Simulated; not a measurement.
Values are calculated unless marked as measured or tabulated.
Ionisation ladder of thallium, from Tl22+ to Tl43+. Each ion is in the ground configuration listed by NIST, and IE = E(next ion) - E(this ion). Level of theory: Dirac Kohn-Sham, relativistic LDA (MacDonald-Vosko exchange, VWN5 correlation), spin-unpolarised, spherical densities, finite nucleus; open shells fill j = l - 1/2 first; Fermi nuclear charge, rms radius 5.4759 fm (a radial shooting solver on a logarithmic mesh with Libxc functionals).

species   configuration  E (hartree)  IE, Delta-SCF (eV)  IE, NIST (eV)    kind  error (eV)
Tl22+    [Kr] 4d10 4f13  -20033.6361              669.80            640  theory       +29.8
Tl23+    [Kr] 4d10 4f12  -20009.0215              718.20            700  theory       +18.2
Tl24+    [Kr] 4d10 4f11  -19982.6281              767.81            760  theory        +7.8
Tl25+    [Kr] 4d10 4f10  -19954.4117              818.59            820  theory        -1.4
Tl26+     [Kr] 4d10 4f9  -19924.3290              870.54            880  theory        -9.5
Tl27+     [Kr] 4d10 4f8  -19892.3371              923.64            930  theory        -6.4
Tl28+     [Kr] 4d10 4f7  -19858.3942              977.86            990  theory       -12.1
Tl29+     [Kr] 4d10 4f6  -19822.4586              1039.9           1060  theory       -20.1
Tl30+     [Kr] 4d10 4f5  -19784.2446              1096.7           1110  theory       -13.3
Tl31+     [Kr] 4d10 4f4  -19743.9416              1154.6           1170  theory       -15.4
Tl32+     [Kr] 4d10 4f3  -19701.5096              1213.7           1230  theory       -16.3
Tl33+     [Kr] 4d10 4f2  -19656.9085              1273.8           1290  theory       -16.2
Tl34+     [Kr] 4d10 4f1  -19610.0990              1334.9           1350  theory       -15.1
Tl35+         [Kr] 4d10  -19561.0422              1625.2           1625  theory        +0.2
Tl36+          [Kr] 4d9  -19501.3172              1683.5           1681  theory        +2.5
Tl37+          [Kr] 4d8  -19439.4498              1742.4           1740  theory        +2.4
Tl38+          [Kr] 4d7  -19375.4179              1801.9           1802  theory        -0.1
Tl39+          [Kr] 4d6  -19309.1997              1862.0           1862  theory        0.0
Tl40+          [Kr] 4d5  -19240.7739              1922.6           1920  theory        +2.6
Tl41+          [Kr] 4d4  -19170.1192              2015.1           2014  theory        +1.1
Tl42+          [Kr] 4d3  -19096.0658              2077.9           2075  theory        +2.9
Tl43+          [Kr] 4d2  -19019.7036              2141.3           2140  theory        +1.3

Reference values: NIST Atomic Spectra Database (exp. = measured, semi-emp. = semi-empirical, theory = theoretical value adopted there). The ionisation energy per charge of the ion left behind rises most, in proportion, at Tl35+ ([Kr] 4d10), from 38.140 to 45.144 eV. Spin polarisation and multiplet splitting are left out, so open shells lie too high by an amount that depends on their filling.

Beside tabulated values, note that spin-unpolarised runs miss the spin-polarisation part of the exchange energy of open shells.

Run times: 23 timed runs behind this took 0.09 to 0.12 s of wall time each (median 0.1 s), on one thread (processor not recorded).
